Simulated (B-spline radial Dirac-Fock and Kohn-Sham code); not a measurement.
Auger decay of the M4 hole in No⁵⁺

System: No⁵⁺, [Rn] 5f11.

Calculated with a radial B-spline solver, using one-electron (LDA, Dirac) transition rates at Dirac-Fock energies. Kinetic energies are configuration averages from the vacuum level; the two-hole energies are estimated from single-hole states.

```tsv
transition	kinetic energy (eV)	width (meV)	share (%)
M4-M5O4	13.70	214	4.5
M4-M5O6	181.7	215	4.5
M4-N1N4	1652.7	123	2.6
M4-N2N4	1865.6	111	2.3
M4-N1N6	–	84.6	1.8
M4-N3N4	2283.9	201	4.2
M4-N2N6	–	75.5	1.6
M4-N4N4	2608.2	191	4.0
M4-N4N5	2682.0	368	7.8
M4-N4N6	–	241	5.1
M4-N4N7	–	279	5.9
M4-N5N6	–	296	6.2
M4-N6N6	–	294	6.2
M4-N4O5	3628.3	78.7	1.7
M4-N6N7	–	834	17.6
M4-N6O7	–	83.6	1.8
```

A dash stands for an energy that rests on an unreliable hole state.

The listed channels hold 78 % of the non-radiative rate. Summed by principal shells, of 4.74 eV in all: MNN 68.9 %, MNO 18.6 %, MMO 10.2 %, MOO 1.3 %, MNP 0.7 %, MMP 0.2 %.
